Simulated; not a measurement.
The same redistribution along the group Mg, Zn, Cd.

Calculated with an electronic-structure code (gas phase, PBE0-D4/def2-TZVP geometries, no zero-point term in ΔE). CBS: MP2 limit from def2 TZ/QZ plus the TZ coupled-cluster correction, frozen cores. DFT in def2-TZVPP. def2 core potentials past Kr. For Cd, Mg outer-core shells are correlated without core-valence functions, which leaves a few kJ/mol of doubt a bond. Scalar relativity is left out up to krypton. Each species was taken in one conformer, which may not be the lowest.

```
                                                                      reaction  RPA@PBE/def2-TZVPP (kcal/mol)  B2PLYP (kcal/mol)  r2SCAN-D4 (kcal/mol)  PBE0-D4 (kcal/mol)
`[OH][Mg][O][SiH3]` + `[SiH3]BO[SiH3]` → `[SiH3][O][Mg][O][SiH3]` + `OB[SiH3]`                          -10.5               -9.6                  -9.8                -9.6
`[OH][Zn][O][SiH3]` + `[SiH3]BO[SiH3]` → `[SiH3][O][Zn][O][SiH3]` + `OB[SiH3]`                           -6.3               -6.0                  -5.9                -6.0
`[OH][Cd][O][SiH3]` + `[SiH3]BO[SiH3]` → `[SiH3][O][Cd][O][SiH3]` + `OB[SiH3]`                           -6.4               -5.8                  -5.7                -5.9
```

(1) Give the CCSD(T)/CBS values in the same order. (An estimate is asked.)

Largest T1 diagnostic: 0.016, for `[OH][Zn][O][SiH3]`.

Results:

(1) The calculation gave: -10.3, -6.0, -5.5 kcal/mol.

Wall-clock times of runs on species here (8 to 11 atoms): PBE0-D4/def2-TZVPP single point (8 runs), 1.6 to 4.8 s each on 2 to 4 threads, plus one NVIDIA H100 GPU for 2 of the runs; CCSD(T)/def2-TZVPP single point (6 runs), 8 s to 9.7 min each on 2 to 4 threads, plus one NVIDIA H100 GPU for one of the runs. They ran on various AMD EPYC and Arm Neoverse processors. The hosts and some GPUs were shared, so the times are rough. The program was a development build.
